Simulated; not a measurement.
Reactions of CH₂BClO (`ClB1CO1`).

Computed with an electronic-structure code on PBE0-D4/def2-TZVP structures; ΔE is electronic, products minus reactants. CBS: MP2 limit from def2 TZ/QZ plus the TZ coupled-cluster correction, frozen cores. This one scheme is used for every species, atoms too. DFT in def2-TZVPP. Open shells (•) are unrestricted, without spin–orbit coupling. Spin–orbit coupling would lower the free atoms: a little for B, C, Cl, O. For Se outer-core shells are correlated without core-valence functions, so the limit isn't a true one: a few kJ/mol of doubt a bond, and 10 to 20 or more in all where bonds break to atoms. Scalar relativity is left out up to krypton. One conformer a species, not always the lowest.

| reaction | ωB97X-V (eV) | HF/CBS(def2) (eV) | ωB97M-V (eV) | MP2/CBS(def2) (eV) |
| --- | --- | --- | --- | --- |
| `ClB1CO1` + `BO` → `BOB1CO1` + HCl | -0.08 | -0.28 | -0.08 | -0.06 |
| `ClB1CO1` + NH₃ → `NB1CO1` + HCl | -0.27 | -0.33 | -0.27 | -0.20 |
| `ClB1CO1` + H₂S → `SB1CO1` + HCl | 0.10 | 0.17 | 0.12 | 0.10 |
| `ClB1CO1` + `C[SeH]` → `C[Se]B1CO1` + HCl | 0.16 | 0.26 | 0.17 | 0.07 |
| `ClB1CO1` → `O=CBCl` | 0.88 | 0.56 | 0.91 | 0.97 |
| `ClB1CO1` → B• + C• + Cl• + 2 H• + O• | 25.12 | 17.95 | 25.25 | 25.93 |
| `ClB1CO1` + H₂ → `B1CO1` + HCl | 0.57 | 0.41 | 0.59 | 0.65 |
| `ClB1CO1` + H–F → `FB1CO1` + HCl | -0.46 | -0.62 | -0.46 | -0.33 |

(1) Give the CCSD(T)/CBS values in the same order. (An estimate is asked.)

Largest T1 diagnostic: 0.016, for `B1CO1`.

Results:

(1) The program gave: -0.10, -0.23, 0.10, 0.09, 0.86, 24.94, 0.57, -0.40 eV.

Wall times of runs on species here (2 to 10 atoms): PBE0-D4/def2-TZVPP single point (15 runs), 0.05 to 3.6 s each on 2 to 4 threads; PBE0-D4/def2-TZVP vibrational analysis (14 runs), 0.15 s to 1.8 min each on 2 threads. They ran on various AMD EPYC, Arm Neoverse and Intel Xeon processors (where recorded). Some hosts were shared, and the program was a development build.
